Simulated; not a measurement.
Consider the formal exchange of groups at the Si–N bond: `C[SiH](N)[GaH2]` + digermane → `C[SiH]([GaH2])[GeH2][GeH3]` + NH₃.

Calculated with an electronic-structure code (gas phase, PBE0-D4/def2-TZVP geometries, no zero-point term in ΔE). CCSD(T)/CBS is the MP2 limit (def2-TZVPP, def2-QZVPP) plus CCSD(T) − MP2 in def2-TZVPP, frozen cores. This one scheme is used for every species. DFT in def2-TZVPP. HSE06 is defined as in plane-wave codes. For Ga, Ge outer-core shells are correlated without core-valence functions, which leaves a few kJ/mol of doubt a bond. Scalar relativity is left out up to krypton. Each species was taken in one conformer, which may not be the lowest.

CCSD(T)/CBS gives +4.0 kJ/mol.

**Question.** Another level gave +12.4 kJ/mol. Which?
A. r2SCAN0-D4/def2-TZVPP
B. CAM-B3LYP-D4/def2-TZVPP
C. HSE06-D4/def2-TZVPP
D. B97M-V/def2-TZVPP

**Answer.** D. B97M-V 12.4, HSE06-D4 -2.8, r2SCAN0-D4 5.6, CAM-B3LYP-D4 17.8 kJ/mol.

Largest T1 diagnostic among the species: 0.012.

From PBE to PBE0 (25 % exact exchange), in def2-TZVPP and without D4, ΔE moves by +4.2 kJ/mol. In def2-TZVPP, CCSD(T) changes the Hartree–Fock value by −28.1 kJ/mol (the triples alone add −4.6 kJ/mol) and MP2 changes it by −28.8 kJ/mol.

CCSD(T)/CBS has its own doubt, a few kJ/mol and more with outer-core shells, so smaller differences from it don't rank the levels.

Wall-clock times of runs on species here: PBE0-D4/def2-TZVP vibrational analysis (4 runs), 7.5 s to 2.8 min each. They ran on 2 to 4 threads of AMD EPYC 7R13 or Arm Neoverse V1 (where recorded), plus one NVIDIA H100 GPU for one of the runs. Some shared hosts and GPUs; development build.
